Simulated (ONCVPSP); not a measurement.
**Logarithmic derivatives: Th (Z = 90), ONCV**

```json
{"Element": "thorium (Th)", "Generator": "ONCVPSP 4.0.1", "Type": "optimised norm-conserving Vanderbilt (ONCV)", "Functional": "revPBE", "Relativity": "scalar-relativistic", "Frozen core": "[Xe] 4f14 5d10", "Valence charge": "12", "Reference configuration": "6s2 6p6 6d2 7s2", "Partial waves": "6s+7s: rc 2.50 bohr, ncon 4, nbas 7, qcut 5 1/bohr, 2 projectors; 6p: rc 2.10 bohr, ncon 4, nbas 8, qcut 4.2 1/bohr, 2 projectors, debl 3.1 Ha; 6d: rc 2.60 bohr, ncon 5, nbas 9, qcut 4.4 1/bohr, 2 projectors, debl 3.9 Ha; f scattering state at 0.43 Ha: rc 2.05 bohr, ncon 4, nbas 7, qcut 6.3 1/bohr, local", "Local potential": "the f channel", "Core correction": "none"}
```

In the f channel the program set the typed energies aside and used -0.139 Ha.

The phase is arctan(r·R′/R) of the radial function R(r), unwrapped; energies in Ha, scanned from -3 to 5 Ha. A pole is an energy at which the radial function vanishes at the test radius. The pseudo phase is shifted by a multiple of π to meet the all-electron one at the reference energy, and phase errors are pseudo minus all-electron; the curves can meet again beyond the range given. Levels narrower than the energy grid can be missing from the lists of poles.

| channel | radius (bohr) | reference energy (Ha) | poles, all-electron | poles, pseudo | unbroken range about the reference energy with phases within 0.05 rad | phase error 1 Ha above the reference energy (rad) |
| --- | --- | --- | --- | --- | --- | --- |
| s | 2.55 | -0.16 | -1.52, 2.77 | -1.52, 2.56, 4.67 | below 3.0 | -0.001 |
| p | 2.13 | -0.86 | 0.30 | 0.32 | below 3.1 | +0.002 |
| d | 2.64 | -0.11 | 0.86 | 0.85 | below 2.3 | -0.003 |
| f | 2.08 | -0.14 | 0.31 | 0.37 | -0.4 to 0.6 | +0.086 |

Note: ghosts flagged at negative energy: s at -233.3 eV, p at -272.7 eV; no localised positive-energy state flagged. A true bound ghost makes a file unfit for plane-wave use.

Phases in the s channel:

```json
{"E (Ha)": "-2.98", "all-electron": "1.310", "pseudo": "1.310"}
{"E (Ha)": "-2.76", "all-electron": "1.281", "pseudo": "1.281"}
{"E (Ha)": "-2.54", "all-electron": "1.236", "pseudo": "1.236"}
{"E (Ha)": "-2.32", "all-electron": "1.155", "pseudo": "1.156"}
{"E (Ha)": "-2.10", "all-electron": "0.945", "pseudo": "0.946"}
{"E (Ha)": "-1.88", "all-electron": "-0.246", "pseudo": "-0.245"}
{"E (Ha)": "-1.66", "all-electron": "-1.408", "pseudo": "-1.408"}
{"E (Ha)": "-1.44", "all-electron": "-1.622", "pseudo": "-1.622"}
{"E (Ha)": "-1.22", "all-electron": "-1.718", "pseudo": "-1.718"}
{"E (Ha)": "-1.00", "all-electron": "-1.788", "pseudo": "-1.788"}
{"E (Ha)": "-0.78", "all-electron": "-1.857", "pseudo": "-1.857"}
{"E (Ha)": "-0.56", "all-electron": "-1.939", "pseudo": "-1.939"}
{"E (Ha)": "-0.34", "all-electron": "-2.055", "pseudo": "-2.055"}
{"E (Ha)": "-0.12", "all-electron": "-2.247", "pseudo": "-2.247"}
{"E (Ha)": "0.10", "all-electron": "-2.609", "pseudo": "-2.609"}
{"E (Ha)": "0.32", "all-electron": "-3.242", "pseudo": "-3.242"}
{"E (Ha)": "0.54", "all-electron": "-3.846", "pseudo": "-3.847"}
{"E (Ha)": "0.76", "all-electron": "-4.178", "pseudo": "-4.179"}
{"E (Ha)": "0.98", "all-electron": "-4.353", "pseudo": "-4.355"}
{"E (Ha)": "1.20", "all-electron": "-4.457", "pseudo": "-4.459"}
{"E (Ha)": "1.42", "all-electron": "-4.525", "pseudo": "-4.528"}
{"E (Ha)": "1.64", "all-electron": "-4.574", "pseudo": "-4.578"}
{"E (Ha)": "1.86", "all-electron": "-4.611", "pseudo": "-4.617"}
{"E (Ha)": "2.08", "all-electron": "-4.642", "pseudo": "-4.650"}
{"E (Ha)": "2.30", "all-electron": "-4.667", "pseudo": "-4.679"}
{"E (Ha)": "2.52", "all-electron": "-4.689", "pseudo": "-4.707"}
{"E (Ha)": "2.74", "all-electron": "-4.710", "pseudo": "-4.737"}
{"E (Ha)": "2.96", "all-electron": "-4.729", "pseudo": "-4.775"}
{"E (Ha)": "3.18", "all-electron": "-4.748", "pseudo": "-4.838"}
{"E (Ha)": "3.40", "all-electron": "-4.767", "pseudo": "-5.010"}
{"E (Ha)": "3.62", "all-electron": "-4.788", "pseudo": "-6.800"}
{"E (Ha)": "3.84", "all-electron": "-4.811", "pseudo": "-7.642"}
{"E (Ha)": "4.06", "all-electron": "-4.838", "pseudo": "-7.757"}
{"E (Ha)": "4.28", "all-electron": "-4.873", "pseudo": "-7.805"}
{"E (Ha)": "4.50", "all-electron": "-4.919", "pseudo": "-7.836"}
{"E (Ha)": "4.72", "all-electron": "-4.987", "pseudo": "-7.858"}
{"E (Ha)": "4.94", "all-electron": "-5.100", "pseudo": "-7.878"}
```

Timing: the ONCVPSP run behind this took 12 s of wall time on one thread (processor not recorded).
